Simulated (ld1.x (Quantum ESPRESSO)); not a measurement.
At (Z = 85): variants of one TM potential

Base potential:

ld1.x (Quantum ESPRESSO) 7.5 input, shortened:

```
&input
   title='At', zed=85., rel=1, dft='PBESOL', iswitch=3,
   config='[Xe] 4f14 5d10 6s2 6p5 6d-2'
 /
 &inputp
   pseudotype=2, tm=.true., lloc=2,
   nlcc=.false.
 /
3
6S  1  0   2.00   0.00  1.65  1.65  0.0
6P  2  1   5.00   0.00  1.80  1.80  0.0
6D  3  2  -2.00   0.15  1.95  1.95  0.0
 &test
   configts(1)='6s2 6p5'
 /
```

All-electron outer shells of the reference configuration (PBEsol, scalar-relativistic, ld1.x):

```csv
shell,level (eV),outermost node (bohr),outermost maximum (bohr)
5p,-116.78,0.46,0.81
5d,-39.60,0.49,0.97
6s,-19.43,0.93,1.70
6p,-6.69,1.07,2.16
```

Cutoffs, loose and tight: the cutoffs (Ry, on a coarse ladder) from which the occupation-weighted sum of valence levels, in a spherical-Bessel basis at the reference potential, stays within 10 and 1 mRy of its value at 400 Ry. They do not see the model core or the augmentation charge, which bear on the density cutoff. Test errors are all-electron minus pseudo excitation energies from the reference, over the configurations 6s2 6p4; 6s2 6p3; 6s2 6p2; 6s2 6p5.3; 6s2 6p4.5; 6s2 6p1; 6s1 6p5. A dash means not determined; rows that change the core or the reference have their own tests. The largest error is taken over the tests solved by every variant that gives reliable tests at all: 6s1 6p5; 6s2 6p2; 6s2 6p3; 6s2 6p4; 6s2 6p4.5; 6s2 6p5.3.

A true bound ghost makes a file unfit for plane-wave use even where its test errors are small: the radial tests pick states by their node count and pass the ghost by. Where a test does run into it, the solver fails or the error is huge.

| change | outcome | cutoff, loose | cutoff, tight | bound ghosts | largest test error (meV) |
| --- | --- | --- | --- | --- | --- |
| base | generated | 40 Ry | 90 Ry | s, p | -92 |
| wave 6s (bound): rc 1.65 bohr becomes 6s (bound): rc 1.60 bohr | generated | 40 Ry | 90 Ry | s, p | -91 |
| type ultrasoft; waves now 6s (bound): rcut 1.45, rcutus 1.65 bohr; 6s channel at -0.95 Ry: rcut 1.45, rcutus 1.65 bohr; 6p (bound): rcut 1.55, rcutus 1.80 bohr; 6p channel at -0.1 Ry: rcut 1.55, rcutus 1.80 bohr; 6d channel at 0.15 Ry: rcut 1.70, rcutus 1.95 bohr; 6d channel at 2.4 Ry: rcut 1.70, rcutus 1.95 bohr; local potential all-electron potential smoothed inside 1.80 bohr (lloc = -1); augmentation built from norm-conserving waves at rcut, not smoothed further | failed: run_pseudo: Errors in PS-KS equation | – | – | – | – |

Question: What comes out with this change to the base: wave 6d channel at 0.15 Ry: rc 1.95 bohr becomes 6d channel at 0.15 Ry: rc 1.32 bohr?

Answer: outcome: generated; cutoff, loose: 55 Ry; cutoff, tight: 90 Ry; bound ghosts: s, p, d (extra level of the local part), f; largest test error (meV): -74.

Question: What comes out with this change to the base: core correction a·sin(br)/r model core inside 1.06 bohr?

Answer: outcome: generated; cutoff, loose: 40 Ry; cutoff, tight: 90 Ry; bound ghosts: s, p; largest test error (meV): -138.

Question: What comes out with this change to the base: reference 6s2 6p4?

Answer: outcome: generated; cutoff, loose: 35 Ry; cutoff, tight: 80 Ry; bound ghosts: s, p; largest test error (meV): -108.

Timing: 6 timed runs behind this (1 unconverged or failed) lasted 1.4 to 8.6 s of wall time each (median 5.3 s), on one thread (processor not recorded).
